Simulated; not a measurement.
Reaction (cleavage of the B–B bond): `BB(C)I` + `CNC` → `BN(C)C` + `CBI`

Gas-phase electronic energies from the program, PBE0-D4/def2-TZVP geometries. CCSD(T)/CBS adds triple-zeta CCSD(T) − MP2 to the extrapolated MP2 energy (def2 sets, frozen cores). Functionals use def2-TZVPP. HSE06 is defined as in plane-wave codes. def2 core potentials past Kr. For I outer-core shells are correlated without core-valence functions, which leaves a few kJ/mol of doubt a bond. Close contacts that the SMILES don't draw, and that count in the energies: I···B 2.66 Å in `BB(C)I`.

**Question.** Is it downhill or uphill in electronic energy at CCSD(T)/CBS, and by how much? (Best estimate.)

**Answer.** The program gave: Downhill: ΔE = -159.7 kJ/mol.

**Question.** What do these levels give: PBE-D4, HSE06-D4, ωB97X-V, PBE0, r2SCANh, HF/def2-TZVPP? (An estimate is asked.)

**Answer.** Computed: PBE-D4 -144.2, HSE06-D4 -148.6, ωB97X-V -160.1, PBE0 -149.4, r2SCANh -151.3, HF/def2-TZVPP -172.1 kJ/mol.

Largest T1 diagnostic among the species: 0.012.

At CCSD(T), def2-SVP lies −23.4 kJ/mol from the extrapolated value and def2-TZVPP −3.9 kJ/mol. In def2-TZVPP, CCSD(T) changes the Hartree–Fock value by +8.4 kJ/mol (the triples alone add +1.3 kJ/mol) and MP2 changes it by +5.3 kJ/mol. Leaving LDA and LC-ωPBE aside and taking each functional with its dispersion term where it has one, the values, not all of them listed here, spread over 24.4 kJ/mol, from CAM-B3LYP-D4 to revPBE-D4. LDA lies −7.8 kJ/mol from PBE without D4.

Wall-clock times of runs on species here (7 to 12 atoms): revPBE-D4/def2-TZVPP single point (4 runs), 1.2 to 4.9 s each; LC-wPBE/def2-TZVPP single point, 2.1 s; wB97X-V/def2-TZVPP single point (4 runs), 4.3 to 17 s each; PBE0-D4/def2-TZVP vibrational analysis (4 runs), 51 s to 5 min each. They ran on 2 threads of Intel Xeon 6975P-C (where recorded). Some hosts were shared with other jobs. The program was a development build.
